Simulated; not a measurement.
The numbers below are computed, except where a source is named.
All-electron atom: Dy3+ in [Xe] 4f9.

Level of theory: scalar-relativistic Kohn-Sham, BLYP, spin-polarised, spherical densities, point nucleus; open shells are filled with parallel spins first (spin-orbit coupling, left out, can overturn this in heavy ions) (a radial shooting solver on a logarithmic mesh with Libxc functionals).

Energy parts (Ry):
total: -24313.3565
kinetic: 26235.0345
electron-nucleus: -59354.0924
Hartree: 9331.7465
exchange-correlation: -526.0450

Orbitals (lengths in bohr, moments of r in powers of bohr):
orbital  occ.  eigenvalue (Ry)      <r^4>   <1/r>      <r>
1s up       1        -3946.931  9.908e-07   74.59  0.02111
1s down     1        -3946.931  9.908e-07   74.59  0.02111
2s up       1        -659.2279  0.0001558   17.33  0.08976
2s down     1        -659.2244  0.0001558   17.33  0.08976
2p up       3        -585.1710  0.0001174   16.09  0.07945
2p down     3        -585.1685  0.0001174   16.09  0.07945
3s up       1        -148.6661   0.005965   6.374   0.2346
3s down     1        -148.5156   0.005949   6.378   0.2345
3p up       3        -125.9383   0.006277   5.973   0.2335
3p down     3        -125.7884   0.006257   5.978   0.2333
3d up       5        -96.70229   0.004968   5.666   0.2122
3d down     5        -96.58729   0.004945   5.670   0.2120
4s up       1        -31.44404     0.1455   2.692   0.5294
4s down     1        -31.10754     0.1457   2.691   0.5295
4p up       3        -23.95274     0.1913   2.470   0.5608
4p down     3        -23.62136     0.1920   2.468   0.5611
4d up       5        -13.75425     0.2981   2.181   0.6075
4d down     5        -13.43021     0.3017   2.177   0.6085
5s up       1         -5.80829      4.806   1.047    1.268
5s down     1         -5.65368      5.035   1.033    1.282
5p up       3         -3.97714      9.166  0.8872    1.472
5p down     3         -3.86394      9.742  0.8721    1.494
4f up       7         -2.65249      1.749   1.632   0.7969
4f down     2         -2.36621      2.187   1.600   0.8239

The highest occupied level is 4f down at -32.194 eV. Summed over all electrons, <r^2> = 34.28 bohr^2, which gives a Langevin (diamagnetic) susceptibility term of -27.1 x 10^-6 cm^3/mol. Spin moment in Bohr magnetons: 5.

Run time: the calculation behind this took 0.21 s on one thread (processor not recorded).
